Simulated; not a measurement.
`[AlH2][SiH2][SiH2]Cl` + `[SiH3]N[SiH2]Cl` → `[SiH3]N([SiH2]Cl)[SiH2]Cl` + `[AlH2][SiH3]`  (cleavage of the Si–Si bond)

Isolated molecules relaxed with PBE0-D4/def2-TZVP; ΔE leaves out vibrations. CCSD(T)/CBS adds triple-zeta CCSD(T) − MP2 to the extrapolated MP2 energy (def2 sets, frozen cores). This one scheme is used for every species. DFT in def2-TZVPP. One conformer a species, not always the lowest. Close contacts that the SMILES don't draw, and that count in the energies: Cl···Al 2.53 Å in `[AlH2][SiH2][SiH2]Cl`.

```json
{"level": "B2PLYP", "ΔE (kJ/mol)": "-28.5"}
{"level": "PBE", "ΔE (kJ/mol)": "-0.1"}
{"level": "CCSD(T)/def2-TZVPP", "ΔE (kJ/mol)": "-31.1"}
{"level": "HF/def2-QZVPP", "ΔE (kJ/mol)": "-50.9"}
```

Question: What does CCSD(T)/CBS give? (Estimate.)

Answer: the program gave: -30.3 kJ/mol. The listed levels differ from it by 1.8, 30.2, -0.8, -20.6 kJ/mol.

Largest T1 diagnostic among the species: 0.012.

In def2-TZVPP, CCSD(T) changes the Hartree–Fock value by +18.3 kJ/mol (the triples alone add +3.3 kJ/mol) and MP2 changes it by +12.4 kJ/mol. The D4 term adds −7.9 kJ/mol with B3LYP and −4.5 kJ/mol with PBE0; it sums over pairs of atoms, weighted by their polarisabilities, and B3LYP, whose exchange is more repulsive, gets the larger term. From PBE to PBE0 (25 % exact exchange), in def2-TZVPP and without D4, ΔE moves by −8.6 kJ/mol.

B3LYP here is the variant with VWN-RPA as its local correlation; programs differ in this.

CCSD(T)/CBS has its own doubt, a few kJ/mol and more with outer-core shells, so smaller differences from it don't rank the levels.

Wall-clock times of runs on species here (7 to 13 atoms): PBE0-D4/def2-TZVPP single point (4 runs), 1.7 to 5.5 s each on 2 threads, plus one NVIDIA H100 GPU for one of the runs; PBE0-D4/def2-TZVP vibrational analysis (3 runs), 44 s to 3.6 min each on 2 threads. They ran on AMD EPYC 7R13 or Arm Neoverse V2 (where recorded). Some hosts and some GPUs were shared with other jobs. The program was a development build.
